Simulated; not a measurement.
trans-PtH2(PMe2H)2 (C₄H₁₆P₂Pt). The state is a singlet with charge 0. Geometry PBE0-D4/def2-SVP, basis def2-TZVP.

| atom | x (Å) | y (Å) | z (Å) |
| --- | --- | --- | --- |
| Pt1 | 0.021 | 0.026 | -0.016 |
| H2 | -0.051 | 0.756 | 1.468 |
| P3 | 1.912 | -0.964 | 0.741 |
| C4 | 3.257 | 0.185 | 1.207 |
| C5 | 1.696 | -2.012 | 2.225 |
| H6 | 2.613 | -1.858 | -0.113 |
| H7 | 3.535 | 0.789 | 0.332 |
| H8 | 4.141 | -0.353 | 1.580 |
| H9 | 2.874 | 0.862 | 1.984 |
| H10 | 1.275 | -1.388 | 3.026 |
| H11 | 0.978 | -2.813 | 1.999 |
| H12 | 2.649 | -2.454 | 2.553 |
| H13 | 0.094 | -0.703 | -1.501 |
| P14 | -1.882 | 1.003 | -0.763 |
| C15 | -1.726 | 1.947 | -2.322 |
| C16 | -3.257 | -0.158 | -1.089 |
| H17 | -2.533 | 1.961 | 0.060 |
| H18 | -0.987 | 2.749 | -2.186 |
| H19 | -2.688 | 2.382 | -2.633 |
| H20 | -1.351 | 1.264 | -3.098 |
| H21 | -2.916 | -0.892 | -1.833 |
| H22 | -3.502 | -0.696 | -0.162 |
| H23 | -4.152 | 0.365 | -1.459 |

```
run  HOMO (eV)  LUMO (eV)
  A      -5.05      -0.85
  B      -4.83      -1.05
  C      -6.07      -0.31
  D      -4.75      -0.93
  E      -5.53      -0.60
```

In the def2 sets Pt takes a core potential; there is no spin–orbit coupling.

Question: The runs used PBE, PBE0, r2SCAN, r2SCANh, revPBE. Estimate which is which.

Answer: A r2SCAN (0 % exact exchange); B PBE (0 % exact exchange); C PBE0 (25 % exact exchange); D revPBE (0 % exact exchange); E r2SCANh (10 % exact exchange). Exact exchange lowers occupied and raises empty levels; among semilocal functionals meta-GGAs tend to open the gap a little, and such runs are hard to tell apart. The gap grows from 3.78 eV (PBE) to 5.76 eV (PBE0).

Time and hardware: 5 timed runs behind this (inputs of 23 atoms) took 9 to 27 s of wall time each (median 19 s), on 4 threads of Arm Neoverse N1. Among them: PBE0-D4/def2-TZVP single point, 27 s. Launch command: `dft run in.yaml --threads 4 --pin off --events-out ev --progress --plain --max-ram 8704MiB`. The hosts were shared, and the program was a development build.
